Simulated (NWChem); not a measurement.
```
          SMILES  formula  geometry optimised at
-  -------------  -------  ---------------------
A  ClC(Br)(Br)Cl  CBr2Cl2          PBE0/def2-SVP
B           FCCl   CH2ClF          PBE0/def2-SVP
C    CC(C)(Cl)Cl  C3H6Cl2          PBE0/def2-SVP
D      C[As](C)C   C3H9As          PBE0/def2-SVP
```

Task: Rank by dipole moment, lowest first, as NWChem gives it at B3LYP/6-31G*.

Result: A (0.08 D), D (1.21 D), B (1.83 D), C (2.40 D)
